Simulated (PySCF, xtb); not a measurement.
Al(H)2(Me)(AsH3) (CH8AlAs), SMILES [AsH3].[AlH2][CH3] (of its parts, which are bonded in the computed structure), neutral, multiplicity 1.

GFN2-xTB in xtb 6.7.1 at its own geometry gives an orbital gap of 4.35 eV and a dipole moment of 2.09 D.

Coordinates come from a ωB97X-D3(BJ)/def2-SVP optimisation. The structure was generated by enumeration; whether it is a known compound was not checked.

Question: What does PBE/def2-TZVP (PySCF) give? (An estimate is asked for; the answer gives what the named calculation found.)

Answer: gap 5.16 eV (levels -6.26 and -1.09 eV), dipole 3.58 D.
